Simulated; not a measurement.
Values are calculated unless marked as measured or tabulated.
Np II, 92 electrons, occupied as [Rn] 5f4 6d1 7s1.

Code: a radial shooting solver on a logarithmic mesh with Libxc functionals. Model: Dirac Kohn-Sham, PBEsol, spin-unpolarised, spherical densities, finite nucleus; open shells fill j = l - 1/2 first; Fermi nuclear charge, rms radius 5.7436 fm.

Energy parts (hartree):
total: -28852.8169
kinetic: 35484.0271
electron-nucleus: -74583.3571
Hartree: 10727.3737
exchange-correlation: -480.8606

Orbitals (lengths in bohr, moments of r in powers of bohr; <r^-3> diverges for s and p1/2; r(max) is where P^2 peaks):
[
 {"orbital": "1s1/2", "occ.": "2", "eigenvalue (hartree)": "-4362.255", "<r^4>": "1.855e-07", "<r^-3>": "-", "<r^2>": "0.0002543", "r(max)": "0.007975"},
 {"orbital": "2s1/2", "occ.": "2", "eigenvalue (hartree)": "-818.3341", "<r^4>": "0.00002502", "<r^-3>": "-", "<r^2>": "0.003739", "r(max)": "0.04779"},
 {"orbital": "2p1/2", "occ.": "2", "eigenvalue (hartree)": "-790.3374", "<r^4>": "0.00001423", "<r^-3>": "-", "<r^2>": "0.002566", "r(max)": "0.03398"},
 {"orbital": "2p3/2", "occ.": "4", "eigenvalue (hartree)": "-641.9980", "<r^4>": "0.00002735", "<r^-3>": "36740", "<r^2>": "0.003730", "r(max)": "0.04304"},
 {"orbital": "3s1/2", "occ.": "2", "eigenvalue (hartree)": "-207.4874", "<r^4>": "0.0008893", "<r^-3>": "-", "<r^2>": "0.02419", "r(max)": "0.1349"},
 {"orbital": "3p1/2", "occ.": "2", "eigenvalue (hartree)": "-194.5413", "<r^4>": "0.0007512", "<r^-3>": "-", "<r^2>": "0.02168", "r(max)": "0.1247"},
 {"orbital": "3p3/2", "occ.": "4", "eigenvalue (hartree)": "-160.2699", "<r^4>": "0.001209", "<r^-3>": "9154", "<r^2>": "0.02779", "r(max)": "0.1427"},
 {"orbital": "3d3/2", "occ.": "4", "eigenvalue (hartree)": "-139.4906", "<r^4>": "0.0007630", "<r^-3>": "1631", "<r^2>": "0.02082", "r(max)": "0.1096"},
 {"orbital": "3d5/2", "occ.": "6", "eigenvalue (hartree)": "-132.5739", "<r^4>": "0.0008739", "<r^-3>": "1247", "<r^2>": "0.02244", "r(max)": "0.1144"},
 {"orbital": "4s1/2", "occ.": "2", "eigenvalue (hartree)": "-53.37177", "<r^4>": "0.01796", "<r^-3>": "-", "<r^2>": "0.1119", "r(max)": "0.3001"},
 {"orbital": "4p1/2", "occ.": "2", "eigenvalue (hartree)": "-47.48100", "<r^4>": "0.01821", "<r^-3>": "-", "<r^2>": "0.1114", "r(max)": "0.2958"},
 {"orbital": "4p3/2", "occ.": "4", "eigenvalue (hartree)": "-38.49361", "<r^4>": "0.02804", "<r^-3>": "2429", "<r^2>": "0.1387", "r(max)": "0.3306"},
 {"orbital": "4d3/2", "occ.": "4", "eigenvalue (hartree)": "-29.03985", "<r^4>": "0.02925", "<r^-3>": "407.0", "<r^2>": "0.1377", "r(max)": "0.3182"},
 {"orbital": "4d5/2", "occ.": "6", "eigenvalue (hartree)": "-27.39149", "<r^4>": "0.03294", "<r^-3>": "302.7", "<r^2>": "0.1464", "r(max)": "0.3281"},
 {"orbital": "4f5/2", "occ.": "6", "eigenvalue (hartree)": "-14.95731", "<r^4>": "0.03451", "<r^-3>": "75.20", "<r^2>": "0.1392", "r(max)": "0.2783"},
 {"orbital": "4f7/2", "occ.": "8", "eigenvalue (hartree)": "-14.52368", "<r^4>": "0.03655", "<r^-3>": "70.28", "<r^2>": "0.1434", "r(max)": "0.2826"},
 {"orbital": "5s1/2", "occ.": "2", "eigenvalue (hartree)": "-12.10280", "<r^4>": "0.3203", "<r^-3>": "-", "<r^2>": "0.4780", "r(max)": "0.6219"},
 {"orbital": "5p1/2", "occ.": "2", "eigenvalue (hartree)": "-9.78876", "<r^4>": "0.3826", "<r^-3>": "-", "<r^2>": "0.5178", "r(max)": "0.6389"},
 {"orbital": "5p3/2", "occ.": "4", "eigenvalue (hartree)": "-7.62919", "<r^4>": "0.5955", "<r^-3>": "581.2", "<r^2>": "0.6455", "r(max)": "0.7110"},
 {"orbital": "5d3/2", "occ.": "4", "eigenvalue (hartree)": "-4.22349", "<r^4>": "1.003", "<r^-3>": "80.78", "<r^2>": "0.8149", "r(max)": "0.7666"},
 {"orbital": "5d5/2", "occ.": "6", "eigenvalue (hartree)": "-3.90230", "<r^4>": "1.146", "<r^-3>": "59.19", "<r^2>": "0.8699", "r(max)": "0.7902"},
 {"orbital": "5f5/2", "occ.": "4", "eigenvalue (hartree)": "-0.38531", "<r^4>": "13.33", "<r^-3>": "6.495", "<r^2>": "2.401", "r(max)": "1.013"},
 {"orbital": "5f7/2", "occ.": "0", "eigenvalue (hartree)": "-0.35004", "<r^4>": "15.78", "<r^-3>": "5.867", "<r^2>": "2.578", "r(max)": "1.033"},
 {"orbital": "6s1/2", "occ.": "2", "eigenvalue (hartree)": "-2.03834", "<r^4>": "7.752", "<r^-3>": "-", "<r^2>": "2.323", "r(max)": "1.321"},
 {"orbital": "6p1/2", "occ.": "2", "eigenvalue (hartree)": "-1.36562", "<r^4>": "12.66", "<r^-3>": "-", "<r^2>": "2.918", "r(max)": "1.440"},
 {"orbital": "6p3/2", "occ.": "4", "eigenvalue (hartree)": "-1.01376", "<r^4>": "22.48", "<r^-3>": "90.20", "<r^2>": "3.865", "r(max)": "1.637"},
 {"orbital": "6d3/2", "occ.": "1", "eigenvalue (hartree)": "-0.30063", "<r^4>": "155.2", "<r^-3>": "5.856", "<r^2>": "9.427", "r(max)": "2.254"},
 {"orbital": "6d5/2", "occ.": "0", "eigenvalue (hartree)": "-0.27815", "<r^4>": "190.0", "<r^-3>": "4.059", "<r^2>": "10.43", "r(max)": "2.365"},
 {"orbital": "7s1/2", "occ.": "1", "eigenvalue (hartree)": "-0.34491", "<r^4>": "346.4", "<r^-3>": "-", "<r^2>": "15.34", "r(max)": "3.280"}
]

The highest occupied level is 6d3/2 at -8.181 eV. The configuration is held as typed, so some empty levels lie below it. The electron density at the nucleus is 6.745e+06 e/bohr^3.

The calculation behind this took 0.17 s of wall time on one thread (processor not recorded).
